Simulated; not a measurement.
**Molecular dynamics of Cl₃Ge₂H₅O**

Input file:

```yaml
crystal:
  periodic: [false, false, false]
  atoms:
    - { symbol: Ge, position_ang: [0.297786, 0.311453, -0.018614] }
    - { symbol: Ge, position_ang: [-0.232579, 0.186347, 2.90059] }
    - { symbol: H, position_ang: [-1.640814, -0.331529, 2.511688] }
    - { symbol: H, position_ang: [0.486954, -0.958445, 3.67229] }
    - { symbol: H, position_ang: [-0.448958, 1.384918, 3.877137] }
    - { symbol: Cl, position_ang: [1.254665, 0.488695, -1.983658] }
    - { symbol: Cl, position_ang: [-1.588231, 1.349955, -0.305692] }
    - { symbol: Cl, position_ang: [0.233711, -1.870042, 0.15508] }
    - { symbol: O, position_ang: [1.660649, 1.403468, 0.839853] }
    - { symbol: H, position_ang: [2.599135, 1.295563, 0.548591] }
    - { symbol: H, position_ang: [1.141282, 0.926418, 1.837334] }
basis:
  gaussian: { orbitals: def2-SVP }
hamiltonian:
  xc: pbe
md:
  timestep: 0.5
  n_steps: 200
  ensemble: nve
  temperature: 300.0
  initial_velocities: maxwell_boltzmann
  seed: 7039
```

Run as:

```bash
$ dft run input.yaml --threads 4 --pin off --max-ram 5120MiB --backend cpu --events-out ev --progress --plain --runs-dir out
```

It starts at the highest image of a converged band. Of that band: A structure lower than the last end lies on the path between it and the top, so the climb from that side starts below the end, which may itself be a saddle point or a shallow side well. Neighbouring images differ by up to 1.7 eV, so the band resolves the path poorly. A vibrational analysis at the climbing image gives one clearly imaginary mode, 1152i cm⁻¹: a first-order saddle point.

Output, in part (one step line in 4, the closing report, with atoms numbered from 0):

```
md step     0: t =     0.00 fs  T =   300.0 K  F+E_penalty+E_count = -152672.32903845 eV  E_kin = 0.349002 eV  conserved = -152671.98003645 eV  (30 SCF iters)
md step     4: t =     2.00 fs  T =   277.9 K  F+E_penalty+E_count = -152672.30314362 eV  E_kin = 0.323302 eV  conserved = -152671.97984190 eV  (31 SCF iters)
md step     8: t =     4.00 fs  T =   246.3 K  F+E_penalty+E_count = -152672.26629462 eV  E_kin = 0.286511 eV  conserved = -152671.97978324 eV  (31 SCF iters)
md step    12: t =     6.00 fs  T =   228.4 K  F+E_penalty+E_count = -152672.24549779 eV  E_kin = 0.265763 eV  conserved = -152671.97973513 eV  (30 SCF iters)
md step    16: t =     8.00 fs  T =   232.2 K  F+E_penalty+E_count = -152672.25008322 eV  E_kin = 0.270177 eV  conserved = -152671.97990614 eV  (30 SCF iters)
md step    20: t =    10.00 fs  T =   225.2 K  F+E_penalty+E_count = -152672.24198388 eV  E_kin = 0.261941 eV  conserved = -152671.98004320 eV  (30 SCF iters)
md step    24: t =    12.00 fs  T =   189.8 K  F+E_penalty+E_count = -152672.20049968 eV  E_kin = 0.220800 eV  conserved = -152671.97970009 eV  (31 SCF iters)
md step    28: t =    14.00 fs  T =   182.7 K  F+E_penalty+E_count = -152672.19223363 eV  E_kin = 0.212557 eV  conserved = -152671.97967701 eV  (30 SCF iters)
md step    32: t =    16.00 fs  T =   212.8 K  F+E_penalty+E_count = -152672.22752189 eV  E_kin = 0.247573 eV  conserved = -152671.97994923 eV  (30 SCF iters)
md step    36: t =    18.00 fs  T =   232.7 K  F+E_penalty+E_count = -152672.25064862 eV  E_kin = 0.270702 eV  conserved = -152671.97994617 eV  (30 SCF iters)
md step    40: t =    20.00 fs  T =   256.7 K  F+E_penalty+E_count = -152672.27822725 eV  E_kin = 0.298600 eV  conserved = -152671.97962762 eV  (30 SCF iters)
md step    44: t =    22.00 fs  T =   325.0 K  F+E_penalty+E_count = -152672.35818094 eV  E_kin = 0.378087 eV  conserved = -152671.98009409 eV  (30 SCF iters)
md step    48: t =    24.00 fs  T =   366.5 K  F+E_penalty+E_count = -152672.40635759 eV  E_kin = 0.426405 eV  conserved = -152671.97995249 eV  (30 SCF iters)
md step    52: t =    26.00 fs  T =   396.0 K  F+E_penalty+E_count = -152672.44042923 eV  E_kin = 0.460636 eV  conserved = -152671.97979296 eV  (30 SCF iters)
md step    56: t =    28.00 fs  T =   436.9 K  F+E_penalty+E_count = -152672.48834745 eV  E_kin = 0.508264 eV  conserved = -152671.98008311 eV  (30 SCF iters)
md step    60: t =    30.00 fs  T =   465.5 K  F+E_penalty+E_count = -152672.52096392 eV  E_kin = 0.541480 eV  conserved = -152671.97948357 eV  (29 SCF iters)
md step    64: t =    32.00 fs  T =   563.3 K  F+E_penalty+E_count = -152672.63546564 eV  E_kin = 0.655308 eV  conserved = -152671.98015753 eV  (30 SCF iters)
md step    68: t =    34.00 fs  T =   636.5 K  F+E_penalty+E_count = -152672.72060235 eV  E_kin = 0.740435 eV  conserved = -152671.98016690 eV  (30 SCF iters)
md step    72: t =    36.00 fs  T =   670.6 K  F+E_penalty+E_count = -152672.75974588 eV  E_kin = 0.780086 eV  conserved = -152671.97965954 eV  (28 SCF iters)
md step    76: t =    38.00 fs  T =   736.7 K  F+E_penalty+E_count = -152672.83741462 eV  E_kin = 0.857028 eV  conserved = -152671.98038669 eV  (27 SCF iters)
md step    80: t =    40.00 fs  T =   759.4 K  F+E_penalty+E_count = -152672.86300127 eV  E_kin = 0.883495 eV  conserved = -152671.97950642 eV  (27 SCF iters)
md step    84: t =    42.00 fs  T =   829.8 K  F+E_penalty+E_count = -152672.94583010 eV  E_kin = 0.965378 eV  conserved = -152671.98045186 eV  (28 SCF iters)
md step    88: t =    44.00 fs  T =   851.1 K  F+E_penalty+E_count = -152672.96986692 eV  E_kin = 0.990140 eV  conserved = -152671.97972657 eV  (27 SCF iters)
md step    92: t =    46.00 fs  T =   903.3 K  F+E_penalty+E_count = -152673.03078435 eV  E_kin = 1.050820 eV  conserved = -152671.97996441 eV  (27 SCF iters)
md step    96: t =    48.00 fs  T =   951.9 K  F+E_penalty+E_count = -152673.08772650 eV  E_kin = 1.107358 eV  conserved = -152671.98036869 eV  (27 SCF iters)
md step   100: t =    50.00 fs  T =   952.4 K  F+E_penalty+E_count = -152673.08778100 eV  E_kin = 1.108015 eV  conserved = -152671.97976556 eV  (29 SCF iters)
md step   104: t =    52.00 fs  T =   968.5 K  F+E_penalty+E_count = -152673.10696245 eV  E_kin = 1.126751 eV  conserved = -152671.98021138 eV  (27 SCF iters)
md step   108: t =    54.00 fs  T =   966.4 K  F+E_penalty+E_count = -152673.10369406 eV  E_kin = 1.124256 eV  conserved = -152671.97943847 eV  (28 SCF iters)
md step   112: t =    56.00 fs  T =  1042.8 K  F+E_penalty+E_count = -152673.19354455 eV  E_kin = 1.213089 eV  conserved = -152671.98045599 eV  (26 SCF iters)
md step   116: t =    58.00 fs  T =  1055.5 K  F+E_penalty+E_count = -152673.20776552 eV  E_kin = 1.227877 eV  conserved = -152671.97988806 eV  (27 SCF iters)
md step   120: t =    60.00 fs  T =  1046.1 K  F+E_penalty+E_count = -152673.19718296 eV  E_kin = 1.216949 eV  conserved = -152671.98023432 eV  (27 SCF iters)
md step   124: t =    62.00 fs  T =  1008.3 K  F+E_penalty+E_count = -152673.15276956 eV  E_kin = 1.173044 eV  conserved = -152671.97972591 eV  (25 SCF iters)
md step   128: t =    64.00 fs  T =  1014.2 K  F+E_penalty+E_count = -152673.15967339 eV  E_kin = 1.179827 eV  conserved = -152671.97984606 eV  (26 SCF iters)
md step   132: t =    66.00 fs  T =  1040.1 K  F+E_penalty+E_count = -152673.19032302 eV  E_kin = 1.209948 eV  conserved = -152671.98037480 eV  (25 SCF iters)
md step   136: t =    68.00 fs  T =  1020.7 K  F+E_penalty+E_count = -152673.16714611 eV  E_kin = 1.187442 eV  conserved = -152671.97970386 eV  (27 SCF iters)
md step   140: t =    70.00 fs  T =  1018.7 K  F+E_penalty+E_count = -152673.16538374 eV  E_kin = 1.185072 eV  conserved = -152671.98031130 eV  (25 SCF iters)
md step   144: t =    72.00 fs  T =   979.0 K  F+E_penalty+E_count = -152673.11849055 eV  E_kin = 1.138895 eV  conserved = -152671.97959530 eV  (26 SCF iters)
md step   148: t =    74.00 fs  T =   992.7 K  F+E_penalty+E_count = -152673.13507242 eV  E_kin = 1.154794 eV  conserved = -152671.98027824 eV  (29 SCF iters)
md step   152: t =    76.00 fs  T =   979.1 K  F+E_penalty+E_count = -152673.11868008 eV  E_kin = 1.139072 eV  conserved = -152671.97960793 eV  (27 SCF iters)
md step   156: t =    78.00 fs  T =  1001.0 K  F+E_penalty+E_count = -152673.14478356 eV  E_kin = 1.164495 eV  conserved = -152671.98028854 eV  (27 SCF iters)
md step   160: t =    80.00 fs  T =   986.2 K  F+E_penalty+E_count = -152673.12735989 eV  E_kin = 1.147249 eV  conserved = -152671.98011128 eV  (26 SCF iters)
md step   164: t =    82.00 fs  T =   951.2 K  F+E_penalty+E_count = -152673.08652821 eV  E_kin = 1.106625 eV  conserved = -152671.97990307 eV  (25 SCF iters)
md step   168: t =    84.00 fs  T =   927.4 K  F+E_penalty+E_count = -152673.05911686 eV  E_kin = 1.078918 eV  conserved = -152671.98019906 eV  (26 SCF iters)
md step   172: t =    86.00 fs  T =   898.9 K  F+E_penalty+E_count = -152673.02514689 eV  E_kin = 1.045714 eV  conserved = -152671.97943326 eV  (25 SCF iters)
md step   176: t =    88.00 fs  T =   936.7 K  F+E_penalty+E_count = -152673.07018877 eV  E_kin = 1.089648 eV  conserved = -152671.98054102 eV  (25 SCF iters)
md step   180: t =    90.00 fs  T =   905.3 K  F+E_penalty+E_count = -152673.03300490 eV  E_kin = 1.053217 eV  conserved = -152671.97978758 eV  (28 SCF iters)
md step   184: t =    92.00 fs  T =   896.1 K  F+E_penalty+E_count = -152673.02263057 eV  E_kin = 1.042509 eV  conserved = -152671.98012162 eV  (28 SCF iters)
md step   188: t =    94.00 fs  T =   885.3 K  F+E_penalty+E_count = -152673.00972800 eV  E_kin = 1.029931 eV  conserved = -152671.97979684 eV  (28 SCF iters)
md step   192: t =    96.00 fs  T =   906.4 K  F+E_penalty+E_count = -152673.03451419 eV  E_kin = 1.054499 eV  conserved = -152671.98001530 eV  (28 SCF iters)
md step   196: t =    98.00 fs  T =   932.3 K  F+E_penalty+E_count = -152673.06474511 eV  E_kin = 1.084622 eV  conserved = -152671.98012311 eV  (29 SCF iters)
md step   200: t =   100.00 fs  T =   948.5 K  F+E_penalty+E_count = -152673.08319286 eV  E_kin = 1.103430 eV  conserved = -152671.97976256 eV  (29 SCF iters)
Total energy: -152673.08323403 eV, -5610.6323233181 hartree
Atom 0 at     0.007430     0.178833     0.252622 Å, force    -0.063386    -1.151474    -1.467056 eV/Å
Atom 1 at    -0.243210     0.254194     2.510503 Å, force    -1.015325    -0.473764     1.454821 eV/Å
Atom 2 at    -1.814785     0.047155     2.274483 Å, force     0.644839     0.029154     0.406469 eV/Å
Atom 3 at     0.383860    -1.040486     3.051035 Å, force     0.121308     0.091455     0.196295 eV/Å
Atom 4 at     0.010856     1.534397     3.269302 Å, force     0.178002     0.459685     0.228152 eV/Å
Atom 5 at     1.138334     0.641037    -1.463141 Å, force     1.314164     0.563919    -1.021453 eV/Å
Atom 6 at    -1.734150     1.343047    -0.428127 Å, force    -0.428029    -0.288950     0.085521 eV/Å
Atom 7 at     0.351042    -2.094302     0.082753 Å, force    -0.631196     0.820858     0.063809 eV/Å
Atom 8 at     3.140809     1.767957     0.860244 Å, force     0.266252    -0.077304    -0.937754 eV/Å
Atom 9 at     2.726877     1.727833    -0.053958 Å, force     0.719404     0.044922     0.959079 eV/Å
Atom 10 at     4.121426     1.702152     0.689884 Å, force    -1.106033    -0.018502     0.032119 eV/Å
Dipole moment:     0.274729     0.200472     0.362675 e Å
```

All steps were run. The conserved energy stayed within 0.062 meV per atom of its start (net change 0.025 meV per atom), so the integration is sound. The kinetic energy rose, since the run started high on the potential surface and went downhill. It ends in pieces (Cl3Ge2H3 + H2O), so much of that is their flight and rotation, not heat. A run of 0.1 ps of so small a system gives no equilibrium averages. The orbitals stay closed-shell, which can raise the energy where a bond breaks towards radicals; this wasn't checked here.

Between its relaxed ends the band would form Ge1–O9, Ge2–H11 and break Ge1–Ge2, O9–H11. These pairs go: Ge1–O9 1.95 → 3.57 Å, Ge2–H11 1.89 → 4.95 Å, Ge1–Ge2 2.97 → 2.27 Å, O9–H11 1.22 → 1.00 Å. In the last frame they stand as before the step (other bonds may differ from the relaxed reactants and products). It ends as Cl3Ge2H3 + H2O. Pairs count as bonded within 1.25 times the sum of covalent radii (0.12 Å more for H–H).

Last frame:

```xyz
11
Properties=species:S:1:pos:R:3
Ge 0.007 0.179 0.253
Ge -0.243 0.254 2.510
H -1.815 0.047 2.275
H 0.384 -1.040 3.051
H 0.011 1.534 3.269
Cl 1.138 0.641 -1.463
Cl -1.734 1.343 -0.428
Cl 0.351 -2.094 0.083
O 3.141 1.768 0.860
H 2.727 1.728 -0.054
H 4.121 1.702 0.690
```

Run time: 2.4 min on 4 threads of AMD EPYC 9R45 96-Core Processor (Zen 5), on a shared host, peak memory 0.29 GiB.
